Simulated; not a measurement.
Results of a calculation; reference values are marked as such.
Species: the xenon ion Xe3+. Configuration: [Kr] 4d10 5s2 5p3. Code: a radial shooting solver on a logarithmic mesh with Libxc functionals. Model: scalar-relativistic Kohn-Sham, r2SCAN, spin-polarised, spherical densities, finite nucleus; open shells are filled with parallel spins first (spin-orbit coupling, left out, can overturn this in heavy ions); meta-GGA in the generalised Kohn-Sham scheme; Fermi nuclear charge, rms radius 4.7859 fm.

Local quantities along the radius. ELF = 1/(1 + alpha^2) is the electron localisation function; alpha = (tau - tau_W)/tau_unif compares the Pauli kinetic energy density with that of the uniform gas (summed over spins). tau is taken from the large components.

```
   r/bohr * ELF (the largest magnitude, 0.999, reaches the edge; | marks zero)
 0.000927 |                                                      *
 0.001071 |                                                      *
 0.001236 |                                                      *
 0.001428 |                                                      *
 0.001649 |                                                      *
 0.001905 |                                                      *
 0.002217 |                                                      *
 0.002561 |                                                      *
 0.002957 |                                                      *
 0.003415 |                                                      *
 0.003944 |                                                      *
 0.004555 |                                                      *
 0.005261 |                                                      *
 0.006075 |                                                      *
 0.007016 |                                                      *
 0.008103 |                                                      *
 0.009433 |                                                      *
  0.01089 |                                                      *
  0.01258 |                                                     *
  0.01453 |                                                     *
  0.01678 |                                                   *
  0.01938 |                                                *
  0.02238 |                                           *
  0.02585 |                                   *
  0.02985 |                          *
  0.03448 |                   *
  0.03982 |                 *
  0.04635 |                   *
  0.05353 |                         *
  0.06182 |                                 *
   0.0714 |                                      *
  0.08245 |                                        *
  0.09523 |                                       *
     0.11 |                                *
    0.127 |                       *
   0.1467 |                 *
   0.1694 |                   *
   0.1972 |                            *
   0.2278 |                                     *
    0.263 |                                         *
   0.3038 |                                        *
   0.3508 |                              *
   0.4051 |               *
   0.4679 |         *
   0.5404 |                   *
   0.6241 |                                   *
   0.7207 |                                         *
   0.8323 |                                        *
    0.969 |                                 *
    1.119 |                      *
    1.292 |               *
    1.493 |                   *
    1.724 |                              *
    1.991 |                                         *
    2.299 |                                            *
    2.655 |                                         *
    3.066 |                                *
    3.541 |                *
    4.123 |   *
    4.761 |*
    5.499 *
     6.35 *
```

On this mesh the ELF has minima near r = 0.040, 0.15, 0.47, 1.3 bohr, which separate the shells, and maxima near 0.0011 (1.00), 0.082 (0.75), 0.26 (0.76), 0.72 (0.77), 2.3 (0.81).

Cost: the calculation behind this took 0.29 s of wall time on one thread (processor not recorded).
